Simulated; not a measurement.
The program was given this input for iodine monochloride in its triplet state, an excited state (the ground state is a singlet):
Input:
```yaml
crystal:
  periodic: [false, false, false]
  atoms:
    - {symbol: Cl, position_ang: [-0.00000000, -0.00000000, -2.11796384]}
    - {symbol: I, position_ang: [0.00000000, 0.00000000, 0.67934689]}
basis:
  gaussian:
    orbitals: def2-SVP
hamiltonian:
  xc: cam_b3lyp
magnetization: {spin_polarized: true, initial_magnetization: 2}
```

What is the computed number of basis functions (CAM-B3LYP/def2-SVP)?

44

Give the <S^2> at the level CAM-B3LYP/def2-SVP.

2.005

What is the computed total energy (CAM-B3LYP/def2-SVP)?

-757.6997 Eh
